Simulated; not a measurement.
All-electron atom: C II in [He] 2s2 3d1 (not the ground configuration). Calculated with a radial shooting solver on a logarithmic mesh with Libxc functionals: Dirac Kohn-Sham, BP86, spin-unpolarised, spherical densities, finite nucleus; open shells are shared between the two j in proportion to 2j + 1; Fermi nuclear charge, rms radius 2.4702 fm.

Radial electron density D(r) = 4 pi r^2 rho(r):

| r (bohr) | D(r) (e/bohr) |
|---|---|
| 0.008367 | 0.1047 |
| 0.01064 | 0.1645 |
| 0.01352 | 0.2567 |
| 0.01719 | 0.3967 |
| 0.02185 | 0.6058 |
| 0.02778 | 0.9113 |
| 0.03531 | 1.345 |
| 0.04489 | 1.936 |
| 0.05753 | 2.732 |
| 0.07313 | 3.663 |
| 0.09297 | 4.674 |
| 0.1182 | 5.601 |
| 0.1502 | 6.202 |
| 0.191 | 6.216 |
| 0.2428 | 5.495 |
| 0.3087 | 4.155 |
| 0.3924 | 2.630 |
| 0.4988 | 1.490 |
| 0.6341 | 1.083 |
| 0.8061 | 1.286 |
| 1.025 | 1.592 |
| 1.303 | 1.534 |
| 1.656 | 1.079 |
| 2.105 | 0.5673 |
| 2.698 | 0.2828 |
| 3.43 | 0.2232 |
| 4.36 | 0.2160 |
| 5.543 | 0.1666 |
| 7.046 | 0.08430 |
| 8.958 | 0.02401 |
| 11.39 | 0.003426 |
| 14.48 | 0.0002248 |

D(r) has 2 maxima, at r = 0.171, 1.13 bohr, and minima at 0.644 bohr, inside which lie 2.06 electrons.

The calculation behind this took 0.09 s of wall time on one thread of Arm Neoverse N1. The host was shared with other jobs.
